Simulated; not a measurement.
Consider the redistribution: `C[B]([SiH3])[SnH3]` + `CO[SiH2]Cl` → `Cl[SiH2][O][SnH3]` + `CB(C)[SiH3]`.

Isolated molecules relaxed with PBE0-D4/def2-TZVP; ΔE leaves out vibrations. CBS: MP2 limit from def2 TZ/QZ plus the TZ coupled-cluster correction, frozen cores. Functionals use def2-TZVPP. B3LYP here is the variant with VWN-RPA as its local correlation; programs differ in this. Elements past krypton have def2 core potentials. For Sn outer-core shells are correlated without core-valence functions, which leaves a few kJ/mol of doubt a bond. One conformer a species, not always the lowest.

CCSD(T)/CBS gives -146.4 kJ/mol.

Another level gave -148.0 kJ/mol. Which?
A. B3LYP/def2-TZVPP
B. HF/def2-TZVPP
C. PBE/def2-TZVPP
D. SCS-MP2/def2-TZVPP

D. SCS-MP2/def2-TZVPP -148.0, HF/def2-TZVPP -152.1, B3LYP -142.2, PBE -132.7 kJ/mol.

Largest T1 diagnostic among the species: 0.014.

In def2-TZVPP, CCSD(T) changes the Hartree–Fock value by +10.6 kJ/mol (the triples alone add +0.7 kJ/mol) and MP2 changes it by +3.8 kJ/mol. From PBE to PBE0 (25 % exact exchange), in def2-TZVPP and without D4, ΔE moves by −3.9 kJ/mol.

CCSD(T)/CBS has its own doubt, a few kJ/mol and more with outer-core shells, so smaller differences from it don't rank the levels.

Wall times of runs on species here (9 to 13 atoms): PBE0-D4/def2-TZVPP single point (4 runs), 2.2 to 5.5 s each; CCSD(T)/def2-TZVPP single point (4 runs), 60 s to 5.5 min each. They ran on 2 to 4 threads of various Arm Neoverse processors (where recorded). Some hosts were shared with other jobs. The program was a development build.
